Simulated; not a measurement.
Start from `C[N](C)[MgH]` and change one atom or group to get `BN(C)C`.

PBE0-D4/def2-TZVP geometries, multiplicity 1.

```json
{"property": "HOMO–LUMO gap (B3LYP/def2-TZVPP) / eV", "`C[N](C)[MgH]`": "4.48"}
{"property": "size of the dipole moment (PBE/def2-TZVPP) / D", "`C[N](C)[MgH]`": "0.24"}
{"property": "LUMO energy (PBE0/def2-TZVPP) / eV", "`C[N](C)[MgH]`": "-0.51"}
{"property": "HOMO–LUMO gap (PBE/def2-TZVPP) / eV", "`C[N](C)[MgH]`": "3.00"}
{"property": "size of the dipole moment (B3LYP/def2-TZVPP) / D", "`C[N](C)[MgH]`": "0.22"}
{"property": "LUMO energy (PBE/def2-TZVPP) / eV", "`C[N](C)[MgH]`": "-1.23"}
```

Question: What does the change do to each property? (Best estimate.)

Answer: the program gave:
```json
{"property": "HOMO–LUMO gap (B3LYP/def2-TZVPP) / eV", "`BN(C)C`": "7.15", "shift": "2.67"}
{"property": "size of the dipole moment (PBE/def2-TZVPP) / D", "`BN(C)C`": "2.11", "shift": "1.87"}
{"property": "LUMO energy (PBE0/def2-TZVPP) / eV", "`BN(C)C`": "0.17", "shift": "0.68"}
{"property": "HOMO–LUMO gap (PBE/def2-TZVPP) / eV", "`BN(C)C`": "5.46", "shift": "2.46"}
{"property": "size of the dipole moment (B3LYP/def2-TZVPP) / D", "`BN(C)C`": "1.98", "shift": "1.76"}
{"property": "LUMO energy (PBE/def2-TZVPP) / eV", "`BN(C)C`": "-0.76", "shift": "0.47"}
```

With PBE0 the HOMO falls by 2.01 eV and the LUMO rises by 0.68 eV, so the gap widens by about 2.69 eV. PBE moves the HOMO by -1.98 eV and ωB97M-V by -2.02 eV. The zero-point energy changes by 50.1 kJ/mol with +3 modes. Dipoles are sizes alone; their direction can turn.

B3LYP here is the variant with VWN-RPA as its local correlation; programs differ in this.

Positive LUMOs are unbound, so they and the gaps depend on the basis.

Wall times of runs on species here (11 to 12 atoms): PBE0-D4/def2-TZVPP single point (2 runs), 2 to 6 s each; B97M-V/def2-TZVPP single point (2 runs), 4.8 to 20 s each; wB97M-V/def2-TZVPP single point (2 runs), 7.5 to 23 s each; PBE0-D4/def2-TZVP relaxation (2 runs), 13 to 36 s each; PBE0-D4/def2-TZVP vibrational analysis (2 runs), 82 s to 5 min each. They ran on 2 to 4 threads of Intel Xeon Platinum 8488C (where recorded). Some hosts were shared with other jobs. The program was a development build.
